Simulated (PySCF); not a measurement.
Predicted microwave data (PBE0-D3(BJ)/def2-SVP geometry optimisation, gas phase (PySCF 2.14.0)) for one isomer of C2H6O2Si:

* Rotational constants: A = 8109, B = 3370, C = 2879 MHz
* Dipole components: |μa| = 0.87 D, |μb| = 1.62 D, |μc| = 1.27 D
* Inertial defect: -36.79 u·Å²
* κ: -0.81

Problem. Which structure is it? (One computed conformer of each.)
A. `[OH:1][Si@H:2]1[CH2:3][CH2:4][O:5]1` with H–O1–Si2–C3 -50°
B. `[CH2:1]=[CH:2][SiH:3]([OH:4])[OH:5]` with C1–C2–Si3–O4 0°, C2–Si3–O4–H -92°, C2–Si3–O5–H -178°
C. `[CH2:1]=[CH:2][O:3][SiH2:4][OH:5]` with C1–C2–O3–Si4 27°, C2–O3–Si4–O5 -68°, O3–Si4–O5–H 179°
D. `[CH3:1][O:2][C:3](=[O:4])[SiH3:5]` with C1–O2–C3–O4 0°
E. Si(OAc)H3, `CC(=O)O[SiH3]`
F. `[CH2:1]1[CH2:2][O:3][SiH2:4][O:5]1` with O5–C1–C2–O3 -35°, C1–C2–O3–Si4 26°, C2–O3–Si4–O5 -10°, O3–Si4–O5–C1 -11°

Solution. A. It is O[Si@H]1CCO1, an asymmetric top, point group C1. The candidates at the same level (rigid rotor, commonest isotopes):

```csv
SMILES,A (MHz),B (MHz),C (MHz),μa (D),μb (D),μc (D),Δ (u·Å²),point group,rotor
O[Si@H]1CCO1,8109,3370,2879,0.87,1.62,1.27,-36.79,C1,asymmetric top
[H][Si]([H])([H])OC(C)=O,9965,2553,2111,0.29,1.60,0.00,-9.27,Cs,asymmetric top
C=C[SiH](O)O,5977,3095,2340,0.19,1.21,1.31,-31.82,C1,asymmetric top
COC(=O)[SiH3],8872,2410,1963,0.64,1.53,0.01,-9.21,–,asymmetric top
C1CO[SiH2]O1,6659,4906,3090,1.08,0.00,0.00,-15.36,C2,asymmetric top
C=CO[SiH2]O,7406,2888,2274,1.45,0.55,1.12,-21.00,C1,asymmetric top
```

`C=CO[SiH2]O` has C 21 % too low; `COC(=O)[SiH3]` has C 32 % too low; `C1CO[SiH2]O1` has B 46 % too high; `C=C[SiH](O)O` has A 26 % too low; `[H][Si]([H])([H])OC(C)=O` has C 27 % too low. No structure here is proved a minimum.

Timing: 6 timed runs behind this (PBE0-D3(BJ)/def2-SVP geometry optimisation; inputs of 11 atoms) needed 26 to 56 s of wall time each (median 40 s), on one thread of various AMD EPYC and Arm Neoverse processors (where recorded). Some hosts were shared with other jobs.
